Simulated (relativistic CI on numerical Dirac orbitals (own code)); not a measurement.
# Radial parameters of Ac78+

Method of calculation: Dirac-Coulomb-Breit CI, KLI orbitals optimised for each configuration, QED by a radiative potential, unscaled Slater integrals (own radial code, finite nucleus).

Slater integrals F^k, G^k are unscaled and averaged over j, outside the closed core [Ne]; ζ comes from projecting the Hamiltonian with its Breit term on Σ l·s of the shell.

- 3p: ζ(3p) = 4.9075e+06 cm⁻¹; <r>(3p) = 0.1418, <r^2>(3p) = 0.02343 (bohr units).
- 3d: ζ(3d) = 636520 cm⁻¹; <r>(3d) = 0.1266, <r^2>(3d) = 0.01846 (bohr units).
- 4p: ζ(4p) = 2.0103e+06 cm⁻¹; <r>(4p) = 0.2678, <r^2>(4p) = 0.08188 (bohr units).

Averages of the first 10 configurations, taken without configuration mixing, which lowers the lowest level and can move excited configurations by several eV; other configurations of the list can lie among them:

```tsv
Configuration	Parity	States	Average energy above the lowest level (eV)
3s	even	2	0.1
3p	odd	6	825.3
3d	even	10	1482.9
4s	even	2	5139.2
4p	odd	6	5477.3
4d	even	10	5742.0
4f	odd	14	5842.5
5s	even	2	7414.4
5p	odd	6	7583.8
5d	even	10	7716.2
```

Cost: the run behind this took 1.1 s on one thread (processor not recorded).
